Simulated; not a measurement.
Isoelectronic series with 69 electrons, all held in the configuration [Xe] 4f13 6s2, which need not be the ground one along the series. Calculated with a radial shooting solver on a logarithmic mesh with Libxc functionals: scalar-relativistic Kohn-Sham, PBE, spin-unpolarised, spherical densities, finite nucleus; Fermi nuclear charge, rms radius of each element as measured or else 0.836 A^(1/3) + 0.57 fm. Total energies (hartree) and mean radii <r> (bohr):

ion    E (hartree)      4f      6s      5p      5s
Tm     -13566.0063  0.8113   3.972   1.473   1.230
Ir8+   -17803.9787  0.5162   1.867   1.042  0.9330
At16+  -22763.8078  0.4042   1.342  0.8142  0.7431
Np24+  -28507.6111  0.3364   1.060  0.6718  0.6152
Md32+  -35124.6244  0.2895  0.8760  0.5724  0.5217
Mt40+  -42741.5610  0.2546  0.7426  0.4982  0.4491
Ts48+  -51544.1502  0.2274  0.6396  0.4403  0.3902

4f drops below 6s between Tm and Ir8+. 4f drops below 5p between Tm and Ir8+. 4f drops below 5s between Ir8+ and At16+.

Time and hardware: 7 timed runs behind this took 0.18 to 0.48 s of wall time each (median 0.19 s), on one thread (processor not recorded).
